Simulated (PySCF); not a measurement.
Computed XPS line lists of a few unrelated compounds.

Method: PySCF 2.14.0, delta-SCF UKS SCAN, pcX-2 on the ionised atom, pcseg-1 elsewhere, spin-free X2C. Geometries: PBE0-D3(BJ)/def2-SVP; isolated species, one conformer each.

Line lists (1s up to Mg, 2p3/2 beyond, nothing for As or Ge; areas count atoms within a level, one atom standing for each set equivalent by bonding):
1. B 1s: 194.20 eV; C 1s: 291.78 eV; F 1s: 691.63 eV
2. B 1s: 196.40 eV; O 1s: 538.04 eV
3. C 1s: 291.10 (area 1), 293.80 (area 1) eV; O 1s: 538.34 eV

Structures:
A. `FC[BH2-][AsH3+]`
B. `[GeH3][O]B[AsH2]`
C. `O=CC[AsH2]`

Problem. Which list belongs to which compound?

Solution. 
- 1 = A: no other candidate has this set of levels. B 1s: 194.20 four-coordinate boron; C 1s: 291.78 sp3 C–F carbon; F 1s: 691.63 alkyl fluorine.
- 2 = B: no other candidate has this set of levels. B 1s: 196.40 three-coordinate boron; O 1s: 538.04 boron-bound oxygen.
- 3 = C: no other candidate has this set of levels. C 1s: 291.10 sp3 carbon next to a carbonyl, 293.80 aldehyde carbon; O 1s: 538.34 aldehyde oxygen.

1 of these hole states is spin-contaminated (⟨S²⟩ 0.87, against 0.75; counted from 0.85) and less certain.

Time and hardware: 3 timed runs behind this (inputs of 9 to 11 atoms) took 12 to 21 s of wall time each, on one thread (processor not recorded).
